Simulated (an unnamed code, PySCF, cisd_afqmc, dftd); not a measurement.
System: C₂HClF₂, charge 0, singlet. C2HClF2 (SMILES FC(F)=CCl).
B3LYP-D3(BJ)/def2-TZVP minimum from the unnamed code:
```xyz
6

C      0.4934    -0.5969     0.0116
C     -0.7993    -0.3316     0.0744
F     -1.7238    -1.2674     0.2000
F     -1.3440     0.8633     0.0232
Cl     1.6824     0.6366    -0.1521
H      0.8441    -1.6141     0.0623
```

Property: enthalpy of formation at 298 K (by atomisation, with ideal-gas terms from PySCF's Hessian at B3LYP-D3(BJ)/def2-TZVP and the atoms' measured values of the G2/97 table; no spin-orbit terms), in kcal/mol. Radicals and triplets start from unrestricted determinants; spin-orbit coupling is neglected. Cores are frozen in correlated methods. Rows without X2C or -DK are non-relativistic. AFQMC/CISD: phaseless, guided by CISD from CCSD amplitudes; bars are statistical, one sigma. Outlying blocks are dropped, and bars are widened where a walk drifts. Over all cases where full CI ran beside it in this data, AFQMC minus full CI had a median of +0.1 mEh and passed +0.4 mEh in a tenth of the cases. CBS(X,Y): correlation extrapolated as X^-3, Hartree-Fock from the larger set. A bracket is a step between two methods taken in the basis named. The functionals are non-relativistic, so their misses hold any scalar relativity. Double hybrids freeze cores in their MP2 part. 'core' is core correlation in cc-pwCVTZ (1s frozen past Ne), 'X2C' scalar relativity in cc-pVTZ-DK, both at CCSD(T). Where a partner has so few electrons that a lower coupled-cluster level is exact, that level stands in.

Tabulated, and doubtful: -75.4 kcal/mol, -315.5 kJ/mol (CRC Handbook, as tabulated in the package chemicals); atomic spin-orbit terms, which the calculations lack, would raise the computed values.

```
level                                                                                               program  enthalpy of formation at 298 K (kcal/mol)  less the tabulated value
--------------------------------------------------------------------------------------  -------------------  -----------------------------------------  ------------------------
PBE/def2-TZVPD                                                                                      unnamed                                     -115.8                     -40.4
B3LYP-D3(BJ)/def2-TZVPD                                                                     unnamed + dftd3                                      -82.8                      -7.4
CAM-B3LYP-D4/def2-TZVPD                                                                     unnamed + dftd4                                      -87.0                     -11.6
B2GP-PLYP/def2-TZVPD                                                                                unnamed                                      -76.7                      -1.3
MP2/CBS(cc-pV(T+d)Z,cc-pV(Q+d)Z)                                                                    unnamed                                     -110.3                     -34.9
CCSD(T)/cc-pV(Q+d)Z                                                                                 unnamed                                      -76.9                      -1.5
CCSD(T)/CBS(cc-pV(T+d)Z,cc-pV(Q+d)Z) + core + X2C                                                   unnamed                                      -85.7                     -10.3
CCSDT(Q)/cc-pV(D+d)Z                                                                                unnamed                                      -33.6                      41.8
AFQMC/CISD/cc-pV(T+d)Z                                                                           cisd_afqmc                                -67.2 ± 0.3                       8.2
CCSD(T)/CBS(cc-pV(T+d)Z,cc-pV(Q+d)Z) + [AFQMC/CISD - CCSD(T)]/cc-pV(T+d)Z + core + X2C  unnamed + cisd_afqmc                                -86.5 ± 0.3                     -11.1
CCSD(T)/CBS(cc-pV(T+d)Z,cc-pV(Q+d)Z) + [CCSDT(Q) - CCSD(T)]/cc-pV(D+d)Z + core + X2C                unnamed                                      -86.6                     -11.2
```

The three composite levels with core and X2C terms agree closely with each other but lie far below the tabulated value, which was not checked at its source. Atomic spin-orbit terms are too small to close the gap, and the molecule has no other conformer, so the tabulated value is probably at fault. The last column therefore doesn't rank the methods: a small difference there, as for B2GP-PLYP or CCSD(T)/cc-pV(Q+d)Z, is no sign of accuracy.
